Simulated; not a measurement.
Ho, 67 electrons, occupied as [Xe] 4f11 6s2.

All-electron calculation, Dirac Kohn-Sham, PBE, spin-unpolarised, spherical densities, point nucleus; open shells fill j = l - 1/2 first. Program: a radial shooting solver on a logarithmic mesh with Libxc functionals.

Energy parts (Ry):
total: -25257.0098
kinetic: 27795.8767
electron-nucleus: -62391.8424
Hartree: 9882.5704
exchange-correlation: -543.6145

Orbitals (lengths in bohr, moments of r in powers of bohr; r(max) is where P^2 peaks):
orbital  occ.  eigenvalue (Ry)      <r^2>   r(max)       <r^4>  small-component weight
1s1/2       2        -4074.524  0.0005880  0.01311   9.251e-07                6.28e-02
2s1/2       2        -681.1242   0.009108  0.07478   0.0001440                1.40e-02
2p1/2       2        -648.2173   0.006582  0.05625  0.00008842                1.40e-02
2p3/2       4        -585.2298   0.007804  0.06237   0.0001195                1.29e-02
3s1/2       2        -152.1074    0.06028   0.2114    0.005495                4.48e-03
3p1/2       2        -137.7238    0.05588   0.1990    0.004949                4.43e-03
3p3/2       4        -124.5675    0.06277   0.2118    0.006194                4.11e-03
3d3/2       4        -99.93421    0.04961   0.1675    0.004386                3.99e-03
3d5/2       6        -97.06004    0.05152   0.1711    0.004700                3.90e-03
4s1/2       2        -30.03787     0.3040   0.4842      0.1347                1.44e-03
4p1/2       2        -24.32873     0.3183   0.4869      0.1518                1.36e-03
4p3/2       4        -21.37902     0.3565   0.5142      0.1906                1.24e-03
4d3/2       4        -11.98797     0.4047   0.5181      0.2681                1.06e-03
4d5/2       6        -11.45291     0.4199   0.5270      0.2889                1.03e-03
5s1/2       2         -3.69389      1.841    1.136       5.096                2.90e-04
5p1/2       2         -2.16102      2.385    1.242       9.057                2.25e-04
5p3/2       4         -1.79361      2.771    1.328       12.37                1.95e-04
6s1/2       2         -0.27850      18.88    3.423       576.3                2.66e-05
4f5/2       6         -0.26458      1.000   0.5211       4.086                6.02e-04
4f7/2       5         -0.19299      1.078   0.5265       5.273                5.86e-04

The highest occupied level is 4f7/2 at -2.626 eV. Summed over all electrons, <r^2> = 76.56 bohr^2, which gives a Langevin (diamagnetic) susceptibility term of -60.6 x 10^-6 cm^3/mol.

Timing: the run behind this took 0.25 s on one thread (processor not recorded).
